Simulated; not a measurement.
Results at the PBE0-D4/def2-TZVP geometry: LUMO energy (B3LYP/def2-TZVPP) -1.79 eV; HOMO–LUMO gap (ωB97M-V/def2-TZVPP) 11.38 eV; size of the dipole moment (ωB97M-V/def2-TZVPP) 4.17 D.

Each molecule was computed in one conformer, which needn't be the lowest.

**Question.** Which molecule gave them?
A. `[CH3][In]([NH2])[O][SiH3]`
B. `[OH][InH][F]`
C. `N#[C][In]([C]#N)[C]#N`
D. `[F][In]([F])[F]`

**Answer.** B. The others give `[F][In]([F])[F]`: -3.83, 12.26, 0.00; `[CH3][In]([NH2])[O][SiH3]`: -1.20, 10.24, 3.58; `N#[C][In]([C]#N)[C]#N`: -4.25, 10.76, 0.01.

B3LYP here is the variant with VWN-RPA as its local correlation; programs differ in this.

Wall-clock times of runs on species here: PBE0-D4/def2-TZVP vibrational analysis (3 runs), 24 to 72 s each. They ran on 2 threads of AMD EPYC 7R13 (where recorded), plus one NVIDIA H100 GPU for 2 of the runs. Some shared hosts and GPUs; development build.
